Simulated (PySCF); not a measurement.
PySCF input for C₂H₄BF₂N, SMILES C/N=C/B(F)F, PBE/def2-TZVP. Geometry: B3LYP-D3(BJ)/def2-SVP. The structure was generated by enumeration; whether it is a known compound was not checked. The values are those of a single conformer.

```python
import numpy as np
from pyscf import gto, scf, dft, lo
from pyscf.data import radii
from pyscf.prop.polarizability import rks as pol

mol = gto.M(
    atom='''
    C    -0.07626578   -2.68830992    0.00000000
    N     0.37111265   -1.31984981   -0.00000000
    C    -0.49333660   -0.38150393    0.00000000
    B    -0.02131928    1.11388563    0.00000000
    F    -0.91637053    2.09007088   -0.00000000
    F     1.24968701    1.45501653    0.00000000
    H     0.34472342   -3.20229103    0.88093799
    H     0.34472341   -3.20229104   -0.88093799
    H    -1.17891708   -2.80770233   -0.00000000
    H    -1.58395589   -0.60509873    0.00000001
    ''',
    basis='def2-TZVP',
    charge=0,
    spin=0,
    symmetry=True,
    max_memory=1600,
    verbose=4,
)
mf = dft.RKS(mol, xc='pbe').density_fit(auxbasis='def2-universal-jkfit')
mf.grids.level = 3
mf.conv_tol = 1e-10
mf.max_cycle = 100
mf.kernel()
mf.analyze()

# [left out here: the lines that compute and print the populations, bond orders and multipoles]
```

Log of the run:

```
PySCF version 2.14.0

[INPUT] verbose = 4
[INPUT] num. atoms = 10
[INPUT] num. electrons = 46
[INPUT] charge = 0
[INPUT] spin (= nelec alpha-beta = 2S) = 0
[INPUT] symmetry True subgroup None
[INPUT] Mole.unit = angstrom
[INPUT] Symbol           X                Y                Z      unit          X                Y                Z       unit  Magmom
[INPUT]  1 C     -0.076265780000  -2.688309920000   0.000000000000 AA   -0.144121436876  -5.080169486751   0.000000000000 Bohr   0.0
[INPUT]  2 N      0.371112650000  -1.319849810000   0.000000000000 AA    0.701301269862  -2.494154666459   0.000000000000 Bohr   0.0
[INPUT]  3 C     -0.493336600000  -0.381503930000   0.000000000000 AA   -0.932271061224  -0.720937943145   0.000000000000 Bohr   0.0
[INPUT]  4 B     -0.021319280000   1.113885630000   0.000000000000 AA   -0.040287600373   2.104938774789   0.000000000000 Bohr   0.0
[INPUT]  5 F     -0.916370530000   2.090070880000   0.000000000000 AA   -1.731689330323   3.949661544129   0.000000000000 Bohr   0.0
[INPUT]  6 F      1.249687010000   1.455016530000   0.000000000000 AA    2.361566190327   2.749582748415   0.000000000000 Bohr   0.0
[INPUT]  7 H      0.344723420000  -3.202291030000   0.880937990000 AA    0.651432852523  -6.051453017851   1.664731533825 Bohr   0.0
[INPUT]  8 H      0.344723410000  -3.202291040000  -0.880937990000 AA    0.651432833626  -6.051453036749  -1.664731533825 Bohr   0.0
[INPUT]  9 H     -1.178917080000  -2.807702330000   0.000000000000 AA   -2.227830404772  -5.305788443003   0.000000000000 Bohr   0.0
[INPUT] 10 H     -1.583955890000  -0.605098730000   0.000000010000 AA   -2.993242825492  -1.143470878022   0.000000018897 Bohr   0.0

nuclear repulsion = 209.841060495994
point group symmetry = Cs
symmetry origin: [ 2.05405010e-09 -2.46486006e-09  4.10810027e-10]
symmetry axis x: [ 1.00000000e+00 -8.55948442e-10 -2.63708230e-10]
symmetry axis y: [-8.55948442e-10 -1.00000000e+00 -1.86115235e-11]
symmetry axis z: [ 2.63708230e-10 -1.86115289e-11  1.00000000e+00]
num. orbitals of irrep A' = 142
num. orbitals of irrep A" = 68
number of shells = 82
number of NR pGTOs = 308
number of NR cGTOs = 210
basis = def2-TZVP
ecp = {}


******** <class 'pyscf.df.df_jk.DFSymAdaptedRKS'> ********
method = DFSymAdaptedRKS
initial guess = minao
damping factor = 0
level_shift factor = 0
DIIS = <class 'pyscf.scf.diis.CDIIS'>
diis_start_cycle = 1
diis_space = 8
diis_damp = 0
SCF conv_tol = 1e-10
SCF conv_tol_grad = None
SCF max_cycles = 100
direct_scf = False
XC library pyscf.dft.libxc version 7.1.2
    S. Lehtola, C. Steigemann, M. J. T. Oliveira, and M. A. L. Marques,  SoftwareX 7, 1–5 (2018)
XC functionals = pbe
    J. P. Perdew, K. Burke, and M. Ernzerhof,  Phys. Rev. Lett. 77, 3865 (1996)
    J. P. Perdew, K. Burke, and M. Ernzerhof,  Phys. Rev. Lett. 78, 1396 (1997)
    J. P. Perdew, K. Burke, and M. Ernzerhof,  Phys. Rev. Lett. 77, 3865 (1996)
    J. P. Perdew, K. Burke, and M. Ernzerhof,  Phys. Rev. Lett. 78, 1396 (1997)
radial grids:
    Treutler-Ahlrichs [JCP 102, 346 (1995); DOI:10.1063/1.469408] (M4) radial grids

becke partition: Becke, JCP 88, 2547 (1988); DOI:10.1063/1.454033
pruning grids: <function nwchem_prune>
grids dens level: 3
symmetrized grids: True
atomic radii adjust function: <function treutler_atomic_radii_adjust>
small_rho_cutoff = 0
Freeze 0 electrons in irreps []
    46 free electrons in irreps A' A"
Set gradient conv threshold to 1e-05
Initial guess from minao.
tot grids = 123944
init E= -358.215439531822
HOMO (A') = -0.290440382540076  LUMO (A") = -0.144668279598809  gap/eV = 3.96666
cycle= 1 E= -357.669587628014  delta_E= 0.546  |g|= 0.71  |ddm|=  2.5
HOMO (A') = -0.166321358349304  LUMO (A") = -0.0631780102325247  gap/eV = 2.80667
cycle= 2 E= -357.458473529915  delta_E= 0.211  |g|= 1.36  |ddm|= 1.42
HOMO (A') = -0.220028089390762  LUMO (A") = -0.0972438156370027  gap/eV = 3.34113
cycle= 3 E= -357.747960732097  delta_E= -0.289  |g|= 0.198  |ddm|= 0.914
HOMO (A') = -0.219635032847503  LUMO (A") = -0.105405646185641  gap/eV = 3.10834
cycle= 4 E= -357.754653102683  delta_E= -0.00669  |g|= 0.105  |ddm|= 0.162
HOMO (A') = -0.230596196617519  LUMO (A") = -0.109890903337017  gap/eV = 3.28456
cycle= 5 E= -357.756898083768  delta_E= -0.00224  |g|= 0.0381  |ddm|= 0.091
HOMO (A') = -0.226241342686311  LUMO (A") = -0.106694336644819  gap/eV = 3.25304
cycle= 6 E= -357.757223753024  delta_E= -0.000326  |g|= 0.00523  |ddm|= 0.034
HOMO (A') = -0.226482465702883  LUMO (A") = -0.106877291952794  gap/eV = 3.25462
cycle= 7 E= -357.757229910459  delta_E= -6.16e-06  |g|= 0.00132  |ddm|= 0.00418
HOMO (A') = -0.226395335817518  LUMO (A") = -0.106854378903175  gap/eV = 3.25288
cycle= 8 E= -357.757230213238  delta_E= -3.03e-07  |g|= 0.000601  |ddm|= 0.00109
HOMO (A') = -0.226385213709047  LUMO (A") = -0.106854799284696  gap/eV = 3.25259
cycle= 9 E= -357.757230265573  delta_E= -5.23e-08  |g|= 0.000198  |ddm|= 0.000387
HOMO (A') = -0.226386390076868  LUMO (A") = -0.106853640149669  gap/eV = 3.25265
[...]
pop of  1 N 5s            0.00005
pop of  1 N 2px           1.58552
pop of  1 N 2py           1.11208
pop of  1 N 2pz           1.02129
pop of  1 N 3px           0.00918
pop of  1 N 3py           0.00461
pop of  1 N 3pz           0.00139
pop of  1 N 4px           0.00061
pop of  1 N 4py           0.00044
pop of  1 N 4pz           0.00015
pop of  1 N 3dxy          0.00348
pop of  1 N 3dyz          0.00035
pop of  1 N 3dz^2         0.00282
pop of  1 N 3dxz          0.00200
pop of  1 N 3dx2-y2       0.00138
pop of  1 N 4dxy          0.00018
pop of  1 N 4dyz          0.00006
pop of  1 N 4dz^2         0.00024
pop of  1 N 4dxz          0.00002
pop of  1 N 4dx2-y2       0.00011
pop of  1 N 4f-3          0.00037
pop of  1 N 4f-2          0.00002
pop of  1 N 4f-1          0.00019
pop of  1 N 4f+0          0.00008
pop of  1 N 4f+1          0.00016
pop of  1 N 4f+2          0.00004
pop of  1 N 4f+3          0.00055
pop of  2 C 1s            1.99985
pop of  2 C 2s            1.02256
pop of  2 C 3s            0.00482
pop of  2 C 4s            0.00168
pop of  2 C 5s            0.00020
pop of  2 C 2px           1.05366
pop of  2 C 2py           1.08183
pop of  2 C 2pz           0.92714
pop of  2 C 3px           0.00681
pop of  2 C 3py           0.00440
pop of  2 C 3pz           0.00173
pop of  2 C 4px           0.00086
pop of  2 C 4py           0.00123
pop of  2 C 4pz           0.00013
pop of  2 C 3dxy          0.00209
pop of  2 C 3dyz          0.00049
pop of  2 C 3dz^2         0.00190
pop of  2 C 3dxz          0.00071
pop of  2 C 3dx2-y2       0.00226
pop of  2 C 4dxy          0.00047
pop of  2 C 4dyz          0.00008
pop of  2 C 4dz^2         0.00017
pop of  2 C 4dxz          0.00009
pop of  2 C 4dx2-y2       0.00043
pop of  2 C 4f-3          0.00057
pop of  2 C 4f-2          0.00002
pop of  2 C 4f-1          0.00048
pop of  2 C 4f+0          0.00033
pop of  2 C 4f+1          0.00051
pop of  2 C 4f+2          0.00005
pop of  2 C 4f+3          0.00095
pop of  3 B 1s            1.99954
pop of  3 B 2s            0.67369
pop of  3 B 3s            0.01122
pop of  3 B 4s            0.00058
pop of  3 B 5s            0.00114
pop of  3 B 2px           0.53263
pop of  3 B 2py           0.69329
pop of  3 B 2pz           0.42682
pop of  3 B 3px           0.02441
pop of  3 B 3py           0.02245
pop of  3 B 3pz           0.00418
pop of  3 B 4px           0.00236
pop of  3 B 4py           0.00169
pop of  3 B 4pz           0.00016
pop of  3 B 3dxy          0.00269
pop of  3 B 3dyz          0.00180
pop of  3 B 3dz^2         0.00069
pop of  3 B 3dxz          0.00410
pop of  3 B 3dx2-y2       0.00358
pop of  3 B 4dxy          0.00164
pop of  3 B 4dyz          0.00029
pop of  3 B 4dz^2         0.00016
pop of  3 B 4dxz          0.00041
pop of  3 B 4dx2-y2       0.00128
pop of  3 B 4f-3          0.00059
pop of  3 B 4f-2          0.00012
pop of  3 B 4f-1          0.00056
pop of  3 B 4f+0          0.00057
pop of  3 B 4f+1          0.00054
pop of  3 B 4f+2          0.00003
pop of  3 B 4f+3          0.00084
pop of  4 F 1s            1.99995
pop of  4 F 2s            1.77121
pop of  4 F 3s            0.00285
pop of  4 F 4s            0.00085
pop of  4 F 5s            0.00003
pop of  4 F 2px           1.83705
pop of  4 F 2py           1.81875
pop of  4 F 2pz           1.81853
pop of  4 F 3px           0.00205
pop of  4 F 3py           0.00181
pop of  4 F 3pz           0.00089
pop of  4 F 4px           0.00032
pop of  4 F 4py           0.00028
pop of  4 F 4pz           0.00014
pop of  4 F 3dxy          0.00399
pop of  4 F 3dyz          0.00093
pop of  4 F 3dz^2         0.00124
pop of  4 F 3dxz          0.00072
pop of  4 F 3dx2-y2       0.00133
pop of  4 F 4dxy          0.00068
pop of  4 F 4dyz          0.00010
pop of  4 F 4dz^2         0.00021
pop of  4 F 4dxz          0.00007
pop of  4 F 4dx2-y2       0.00012
pop of  4 F 4f-3          0.00012
pop of  4 F 4f-2          0.00005
pop of  4 F 4f-1          0.00005
pop of  4 F 4f+0          0.00002
pop of  4 F 4f+1          0.00005
pop of  4 F 4f+2          0.00000
pop of  4 F 4f+3          0.00015
pop of  5 F 1s            1.99995
pop of  5 F 2s            1.76724
pop of  5 F 3s            0.00282
pop of  5 F 4s            0.00085
pop of  5 F 5s            0.00003
pop of  5 F 2px           1.74705
pop of  5 F 2py           1.90024
pop of  5 F 2pz           1.81541
pop of  5 F 3px           0.00049
pop of  5 F 3py           0.00364
pop of  5 F 3pz           0.00089
pop of  5 F 4px           0.00042
pop of  5 F 4py           0.00019
pop of  5 F 4pz           0.00014
pop of  5 F 3dxy          0.00209
pop of  5 F 3dyz          0.00013
pop of  5 F 3dz^2         0.00129
pop of  5 F 3dxz          0.00159
pop of  5 F 3dx2-y2       0.00347
pop of  5 F 4dxy          0.00028
pop of  5 F 4dyz          0.00002
pop of  5 F 4dz^2         0.00022
pop of  5 F 4dxz          0.00015
pop of  5 F 4dx2-y2       0.00055
pop of  5 F 4f-3          0.00015
pop of  5 F 4f-2          0.00001
pop of  5 F 4f-1          0.00001
pop of  5 F 4f+0          0.00002
pop of  5 F 4f+1          0.00010
pop of  5 F 4f+2          0.00004
pop of  5 F 4f+3          0.00014
pop of  6 H 1s            0.85089
pop of  6 H 2s            0.00481
pop of  6 H 3s            0.00265
pop of  6 H 2px           0.00016
pop of  6 H 2py           0.00021
pop of  6 H 2pz           0.00044
pop of  7 H 1s            0.85089
pop of  7 H 2s            0.00481
pop of  7 H 3s            0.00265
pop of  7 H 2px           0.00016
pop of  7 H 2py           0.00021
pop of  7 H 2pz           0.00044
pop of  8 H 1s            0.90080
pop of  8 H 2s            0.00475
pop of  8 H 3s            0.00253
pop of  8 H 2px           0.00069
pop of  8 H 2py           0.00018
pop of  8 H 2pz           0.00004
pop of  9 H 1s            0.90693
pop of  9 H 2s            0.00610
pop of  9 H 3s            0.00286
pop of  9 H 2px           0.00072
pop of  9 H 2py           0.00025
pop of  9 H 2pz           0.00009
 [note: PySCF takes these on meta-Lowdin orbitals]
 ** Mulliken atomic charges  **
charge of    0C =     -0.24952
charge of    1N =     -0.15953
charge of    2C =     -0.11851
charge of    3B =      0.58595
charge of    4F =     -0.26453
charge of    5F =     -0.24962
charge of    6H =      0.14084
charge of    7H =      0.14084
charge of    8H =      0.09102
charge of    9H =      0.08305
Dipole moment(X, Y, Z, Debye): -1.41464, -2.01141,  0.00000
Mulliken charges [-0.2531 -0.0967 -0.1876  0.48   -0.2007 -0.1858  0.1421  0.1421  0.0885
  0.0711] spin [0. 0. 0. 0. 0. 0. 0. 0. 0. 0.]
lowdin charges [-0.3359  0.149  -0.1733 -0.8855  0.3652  0.3848  0.1304  0.1304  0.1039
  0.131 ] spin [0. 0. 0. 0. 0. 0. 0. 0. 0. 0.]
meta_lowdin charges [-0.2495 -0.1595 -0.1185  0.586  -0.2645 -0.2496  0.1408  0.1408  0.091
  0.083 ] spin [0. 0. 0. 0. 0. 0. 0. 0. 0. 0.]
IAO charges [-0.3215 -0.1885 -0.1744  0.6917 -0.2942 -0.2789  0.1708  0.1708  0.1168
  0.1076] spin [0. 0. 0. 0. 0. 0. 0. 0. 0. 0.]
bond order C1-N2: Mayer 0.989, Wiberg (Lowdin) 1.416
bond order C1-C3: Mayer 0.054, Wiberg (Lowdin) 0.299
bond order N2-C3: Mayer 1.796, Wiberg (Lowdin) 2.193
bond order N2-B4: Mayer 0.082, Wiberg (Lowdin) 0.322
bond order C3-B4: Mayer 1.004, Wiberg (Lowdin) 1.197
bond order C3-F5: Mayer 0.007, Wiberg (Lowdin) 0.101
bond order B4-F5: Mayer 1.246, Wiberg (Lowdin) 2.113
bond order B4-F6: Mayer 1.286, Wiberg (Lowdin) 2.137
bond order C1-H7: Mayer 0.947, Wiberg (Lowdin) 0.902
bond order C1-H8: Mayer 0.947, Wiberg (Lowdin) 0.902
bond order C1-H9: Mayer 0.948, Wiberg (Lowdin) 0.911
bond order C3-H10: Mayer 0.901, Wiberg (Lowdin) 0.817
bond order B4-H10: Mayer 0.024, Wiberg (Lowdin) 0.108
dipole / D [-1.4146 -2.0114  0.    ] traceless quadrupole (Buckingham) / D A [[-4.4243  1.5649  0.    ]
 [ 1.5649  2.4871  0.    ]
 [ 0.      0.      1.9372]]
ESP charges [-0.1038 -0.4248  0.2351  0.4834 -0.2469 -0.2287  0.1171  0.1171  0.0578
 -0.0063]
Isotropic polarizability 49.2918000685
Polarizability anisotropy 30.2618991661
 [note: in bohr^3; PySCF takes this from the diagonal elements only and leaves out the xy element, -3.78 here, so the rotation-invariant anisotropy is slightly larger]
```

The calculation finished and met its thresholds.
